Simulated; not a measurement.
Input file:

```yaml
crystal:
  lattice:
    - [5.048742, 0.0, 0.0]
    - [2.524371, 4.372339, 0.0]
    - [0.0, 0.0, 15.676426]
  atoms:
    - { symbol: H, position: [0.16666668, 0.16666667, 0.06379005] }
    - { symbol: H, position: [0.66666673, 0.16666667, 0.06379005] }
    - { symbol: H, position: [0.16666669, 0.6666667, 0.06379005] }
    - { symbol: H, position: [0.66666673, 0.6666667, 0.06379005] }
    - { symbol: C, position: [0.16666668, 0.16666667, 0.13395911] }
    - { symbol: C, position: [0.66666673, 0.16666667, 0.13395911] }
    - { symbol: C, position: [0.16666669, 0.6666667, 0.13395911] }
    - { symbol: C, position: [0.66666673, 0.6666667, 0.13395911] }
    - { symbol: C, position: [-0.16666667, 0.33333335, 0.16682917] }
    - { symbol: C, position: [0.33333337, 0.33333335, 0.16682917] }
    - { symbol: C, position: [-0.16666666, 0.83333337, 0.16682917] }
    - { symbol: C, position: [0.33333338, 0.83333337, 0.16682917] }
    - { symbol: C, position: [-0.16666667, 0.33333335, 0.26543936] }
    - { symbol: C, position: [0.33333337, 0.33333335, 0.26543936] }
    - { symbol: C, position: [-0.16666666, 0.83333337, 0.26543936] }
    - { symbol: C, position: [0.33333338, 0.83333337, 0.26543936] }
    - { symbol: C, position: [0.0, 0.0, 0.29830942] }
    - { symbol: C, position: [0.50000004, 0.0, 0.29830942] }
    - { symbol: C, position: [1.0e-08, 0.50000002, 0.29830942] }
    - { symbol: C, position: [0.50000005, 0.50000002, 0.29830942] }
    - { symbol: C, position: [0.44444448, -0.22222223, 0.35890997], spin: 1.0 }
magnetization:
  spin_polarized: true
basis:
  ecutwfc: 420.0
kpoints:
  mp_grid: { grid: [3, 3, 1] }
hamiltonian:
  xc: pbe
  dispersion: d3bj
  pseudopotentials: { kind: paw, paw: { folder: soft_1 } }
scf:
  occupations: { method: gaussian, width: 0.05 }
  lower_state_search: "off"
relax:
  f_tol: 0.03
  max_steps: 60
  adjacent_minimum: "off"
  constraints: [{ sites: [0, 1, 2, 3, 4, 5, 6, 7, 8, 9, 10, 11] }]
output:
  write_density: true
  write_potential: true
  elf: true
  volumetric_format: npy
```

Run as:

```bash
$ dft run input.yaml --threads 2 --pin off --max-ram 5120MiB --backend cpu --events-out ev --progress --plain --runs-dir out
```

Hardware: 2 threads of Arm Neoverse V2 (shared host).

Problem. Roughly how long does this run take, and how much memory?

Solution. 79 s, with a peak of 0.61 GiB, for 9 ionic steps.
